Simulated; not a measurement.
C$_{2}$H$_{3}$NOSe (`[SeH]C1=NCO1`). Charge 0, multiplicity 1. Correlated methods include outer-core shells of Se, which these sets cover unevenly. Scalar relativity is left out up to krypton.

```csv
atom,x (Å),y (Å),z (Å)
Se1,1.5187,-0.3693,1.8958
C2,0.2755,-0.2769,0.4860
N3,-0.6162,-1.1005,0.0776
C4,-0.8879,-0.0683,-0.9155
O5,0.1669,0.7859,-0.3512
H6,2.0544,0.9588,1.5751
H7,-1.8620,0.4141,-0.8241
H8,-0.6493,-0.3439,-1.9436
```

**Question.** Give the diagnostics of a CCSD(T)/def2-TZVPP run (frozen core, the Gaussian-basis code of the program). (Best estimate.)

**Answer.** Computed: T1 = 0.0129, largest single amplitude 0.039, largest double 0.049, (T) share of the correlation energy 4.4 %, 9 CCSD cycles. The RHF solution is stable towards an unrestricted one. T1 lies under the customary mark of 0.02 for closed shells.
